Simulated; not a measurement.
Reactions of CH₆FGeNSi (`[F][GeH2][N]=C[SiH3]`).

Computed with an electronic-structure code on PBE0-D4/def2-TZVP structures; ΔE is electronic, products minus reactants. CCSD(T)/CBS is the MP2 limit (def2-TZVPP, def2-QZVPP) plus CCSD(T) − MP2 in def2-TZVPP, frozen cores. This one scheme is used for every species. Double bonds are as drawn, so ΔE can hold a change between cis and trans. Functionals use def2-TZVPP. B3LYP here is the variant with VWN-RPA as its local correlation; programs differ in this. For Br, Ga, Ge, Se outer-core shells are correlated without core-valence functions, which leaves a few kJ/mol of doubt a bond. Scalar relativity is left out up to krypton. Each species was taken in one conformer, which may not be the lowest.

```csv
reaction,B3LYP-D4 (kJ/mol),ωB97X-V (kJ/mol),CCSD(T)/CBS(def2) (kJ/mol)
`[F][GeH2]/[N]=C/[SiH3]` + `[GaH3]` → `[F][GeH2][GaH2]` + `N=C[SiH3]`,-20,-16,-19
`[F][GeH2]/[N]=C/[SiH3]` + `C[SeH]` → `C[Se][GeH2][F]` + `N=C[SiH3]`,-49,-48,-50
`[F][GeH2]/[N]=C/[SiH3]` + `C[SiH3]` → `[F][GeH2][CH2][SiH3]` + `N=C[SiH3]`,22,17,14
`[F][GeH2]/[N]=C/[SiH3]` + HBr → `[F][GeH2][Br]` + `N=C[SiH3]`,-67,-69,-66
```

Largest T1 diagnostic: 0.013, for `[F][GeH2]/[N]=C/[SiH3]`.

Wall-clock times of runs on species here (2 to 11 atoms): PBE0-D4/def2-TZVPP single point (10 runs), 0.5 to 4.7 s each; PBE0-D4/def2-TZVP vibrational analysis (8 runs), 3.5 to 93 s each. They ran on 2 to 4 threads of various AMD EPYC, Arm Neoverse and Intel Xeon processors (where recorded). Some hosts were shared with other jobs. The program was a development build.
